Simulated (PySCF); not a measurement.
Several compounds and their computed core spectra got separated.

Method: delta-SCF UKS SCAN, pcX-2 on the ionised atom, pcseg-1 elsewhere, spin-free X2C in PySCF 2.14.0. Geometries: PBE0-D3(BJ)/def2-SVP; isolated species, one conformer each.

Line lists (1s up to Mg, 2p3/2 beyond, nothing for As; areas count atoms within a level, one atom standing for each set equivalent by bonding):
1. C 1s: 290.88 (area 1), 291.85 (area 1), 292.44 (area 1) eV; N 1s: 404.49 (area 1), 406.21 (area 1) eV; Si 2p3/2: 108.05 eV; Cl 2p3/2: 206.85 eV
2. C 1s: 290.80 (area 1), 291.29 (area 1), 291.48 (area 1) eV; N 1s: 404.10 eV
3. B 1s: 196.90 (area 1), 196.93 (area 1) eV; N 1s: 404.84 eV; O 1s: 538.85 eV; Si 2p3/2: 107.43 eV
4. B 1s: 195.63 (area 2), 195.71 (area 1) eV; C 1s: 289.59 (area 1), 291.26 (area 1) eV; N 1s: 404.76 (area 2), 404.81 (area 1) eV

Structures:
A. `[AsH2]C/C=N\C`
B. `C=CN1BNBNB1`
C. `[SiH3]n1cncc1Cl`
D. `[SiH3]NBOB`

Q: Which list belongs to which compound?

A: 
- 1 = C: no other candidate has this set of levels. C 1s: 290.88 aromatic CH next to a ring nitrogen, 291.85 aromatic CH next to a ring nitrogen, 292.44 aromatic C–Cl carbon; N 1s: 404.49 pyridine-type nitrogen, 406.21 pyrrole-type nitrogen; Si 2p3/2: 108.05 SiH3 silicon; Cl 2p3/2: 206.85 aryl chlorine.
- 2 = A: no other candidate has this set of levels. C 1s: 290.80 chain CH2 carbon, 291.29 N-methyl carbon, 291.48 imine carbon; N 1s: 404.10 imine nitrogen.
- 3 = D: no other candidate has this set of levels. B 1s: 196.90 three-coordinate boron, 196.93 three-coordinate boron; N 1s: 404.84 silicon-bound nitrogen; O 1s: 538.85 boron-bound oxygen; Si 2p3/2: 107.43 SiH3 silicon.
- 4 = B: no other candidate has this set of levels. B 1s: 195.63 three-coordinate boron (×2), 195.71 three-coordinate boron; C 1s: 289.59 terminal =CH2 carbon, 291.26 vinylic carbon bearing nitrogen; N 1s: 404.76 boron-bound nitrogen (×2), 404.81 boron-bound nitrogen.

Spin–orbit and ligand-field terms were added within each 2p shell after the spin-free SCF. 3 of these hole states are spin-contaminated (⟨S²⟩ up to 0.93, against 0.75; counted from 0.85) and less certain.

Cost: 4 timed runs behind this (inputs of 12 to 16 atoms) took 25 to 73 s of wall time each, on one thread of Arm Neoverse V1 or Arm Neoverse V2. The hosts were shared with other jobs, which can slow a run.
